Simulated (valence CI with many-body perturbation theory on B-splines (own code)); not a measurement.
**Lv LXVII: key properties**

Level of theory: configuration interaction combined with many-body perturbation theory (CI+MBPT): four valence electrons over a frozen Dirac-Fock core [Kr] 4d10, a basis of 8 s, 8 p, 9 d, 9 f, 6 g, 3 h, 2 i functions for each j, with the one-electron correlation potential Σ1, the two-electron term Σ2, the three-electron term Σ3, Breit, model QED; selected CI, second order for the rest (own B-spline code, finite nucleus).

The last digits are not significant, and no measured levels were compared; by estimate large intervals hold to a few tenths of a per cent, small ones and those within an open d or f shell to about a per cent. Only levels of the ground parity were solved; by the run's estimate the other parity begins above the list, which can be wrong where configurations are misplaced. The start configuration was taken from a lighter ion of the sequence.

Levels are named by their leading jj configuration (3d3/2^4 stands for four electrons in 3d with j = 3/2), which in mixed levels can hold well under half, so a name can repeat and another be missing.

Rates and lifetimes use the calculated energies. Strong lines usually hold to 10 to 20 %, long lifetimes can be off by a factor of two.

Q: What is the ground level?

A: (4f5/2^4) J=4, composition 41 % 4f⁴ ³H + 31 % 4f⁴ ⁵I + 12 % 4f⁴ ¹G, g = 0.803.

Q: Name the longest-lived excited levels whose lifetime is computed, and their main decay.

A: (4f5/2^4) J=2 at 7.69 eV lives 21.4 s, mostly by E2 to (4f5/2^4) J=4; (4f5/2^3 4f7/2) J=8 at 56.42 eV lives 3.57 s, mostly by M1 to (4f5/2^3 4f7/2) J=7; (4f5/2^3 4f7/2) J=7 at 55.98 eV lives 614 ms, mostly by M1 to (4f5/2^3 4f7/2) J=6.

Q: How well does LS coupling describe the low levels?

A: Among the lowest 20 levels the leading LS term, summed over configurations, holds 39 % on average. For single configurations the figures are 39 % in LS and 98 % in jj coupling. Terms mix most in the J = 5 level at 63.19 eV, where the leading one holds 25 %.

Q: What is the ionisation energy?

A: 4542.7 eV.

A run of the calculation behind this took 4.7 min (wall time) on one thread of Intel Xeon Platinum 8375C (Ice Lake). The host was shared with other jobs.
